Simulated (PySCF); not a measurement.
Screening by computed properties: pick the candidate that meets the target.

All species are isolated and taken at one optimised geometry, non-relativistic unless stated. Electronic properties by PySCF.

The conformers computed, where there is a choice (atom-mapped SMILES and torsion angles):
- `[CH:1]#[C:2][P:3]([C:4]#[CH:5])[CH2:6][CH3:7]`: C2–P3–C6–C7 73°
- `[CH3:1][CH2:2][O:3][CH2:4][C:5]([NH2:6])=[O:7]`: C1–C2–O3–C4 180°, C2–O3–C4–C5 180°, O3–C4–C5–N6 0°, H–N6–C5–C4 0°, H–N6–C5–C4 180°
- `[CH3:1][O:2][CH2:3][S@@:4]([CH3:5])=[O:6]`: C1–O2–C3–S4 -80°, O2–C3–S4–C5 -48°
- `[CH:1]#[C:2][c:3]1[cH:4][o:5][c:6]([S:7][CH3:8])[p:9]1`: O5–C6–S7–C8 0°
- `[CH3:1][O:2][CH2:3][C:4](=[O:5])[Cl:6]`: C1–O2–C3–C4 72°, O2–C3–C4–O5 -2°

(1) Wanted: lowest singlet excitation above 5.6 eV (TDDFT B3LYP/def2-SVPD) and lowest triplet excitation (Tamm–Dancoff) above 4.6 eV (TDA B3LYP/def2-SVPD), at GFN2-xTB geometries. Which candidate meets both?
A. `CC1=NC=CC=N1`
B. `C(/C#C/C=N\[H])=N\C`
C. `C#CP(C#C)CC`
D. `COC[S@@](C)=O`
E. `CCOCC(N)=O`
F. `C#Cc1coc(SC)p1`

(2) Wanted: electronic spatial extent ⟨r²⟩ about the centre of nuclear charge below 800 bohr² (B3LYP/def2-SVPD) and static isotropic polarisability below 90 au (B3LYP/def2-SVPD), at GFN2-xTB geometries. Which candidate meets both?
A. `C#CC1=COC(SC)=P1`
B. `[H]/N=C\C#C/C=N/C`
C. `COC[S@@](C)=O`
D. `C#CP(C#C)CC`
E. `C(N)(COCC)=O`
F. `COCC(=O)Cl`

(3) Wanted: smallest rotational constant between 0.7 GHz and 1.2 GHz (GFN2-xTB) and HOMO–LUMO gap below 7 eV (B3LYP/def2-SVPD), at GFN2-xTB geometries. Which candidate meets both?
A. `CCOCC(N)=O`
B. `C#Cc1coc(SC)p1`
C. `COC[S@@](C)=O`
D. `[H]/N=C\C#C/C=N/C`
E. `C#CP(C#C)CC`

(4) Wanted: dipole moment between 2 D and 3.7 D (B3LYP/def2-SVPD) and HOMO energy above -6.6 eV (B3LYP/def2-SVPD), at GFN2-xTB geometries. Which candidate meets both?
A. `COCC(=O)Cl`
B. `CC1=NC=CC=N1`
C. `C(OCC(=O)N)C`
D. `COC[S@@](C)=O`
E. `[H]/N=C\C#C/C=N/C`
F. `C#CP(C#C)CC`

Answers

(1) E. Computed values:
| species | lowest singlet excitation | lowest triplet excitation (Tamm–Dancoff) |
| --- | --- | --- |
| C(/C#C/C=N\[H])=N\C | 3.97 eV | 3.13 eV |
| CC1=NC=CC=N1 | 4.18 eV | 3.70 eV |
| C#Cc1coc(SC)p1 | 4.30 eV | 2.84 eV |
| C#CP(C#C)CC | 5.06 eV | 4.52 eV |
| COC[S@@](C)=O | 5.37 eV | 4.68 eV |
| CCOCC(N)=O | 5.77 eV | 5.34 eV |

(2) C. Computed values:
| species | electronic spatial extent ⟨r²⟩ about the centre of nuclear charge | static isotropic polarisability |
| --- | --- | --- |
| COC[S@@](C)=O | 731 bohr² | 69.4 au |
| COCC(=O)Cl | 832 bohr² | 60.6 au |
| C#CP(C#C)CC | 1003 bohr² | 94.7 au |
| C(N)(COCC)=O | 1071 bohr² | 67.8 au |
| [H]/N=C\C#C/C=N/C | 1283 bohr² | 87.0 au |
| C#CC1=COC(SC)=P1 | 1878 bohr² | 125.8 au |

(3) D. Computed values:
```csv
species,smallest rotational constant,HOMO–LUMO gap
C#Cc1coc(SC)p1,0.564 GHz,4.64 eV
[H]/N=C\C#C/C=N/C,0.860 GHz,5.12 eV
CCOCC(N)=O,1.077 GHz,7.39 eV
C#CP(C#C)CC,1.240 GHz,6.13 eV
COC[S@@](C)=O,1.933 GHz,6.33 eV
```

(4) D. Computed values:
```csv
species,dipole moment,HOMO energy
C#CP(C#C)CC,1.27 D,-6.80 eV
CC1=NC=CC=N1,1.70 D,-6.97 eV
COCC(=O)Cl,2.37 D,-7.87 eV
COC[S@@](C)=O,2.70 D,-6.30 eV
[H]/N=C\C#C/C=N/C,3.33 D,-7.53 eV
C(OCC(=O)N)C,4.04 D,-7.16 eV
```

Timing: 7 timed runs behind this (TDDFT B3LYP/def2-SVPD; inputs of 11 to 16 atoms) took 18 to 93 s of wall time each (median 42 s), on one thread of Arm Neoverse V1 or Arm Neoverse V2 (where recorded). Some hosts were shared with other jobs.
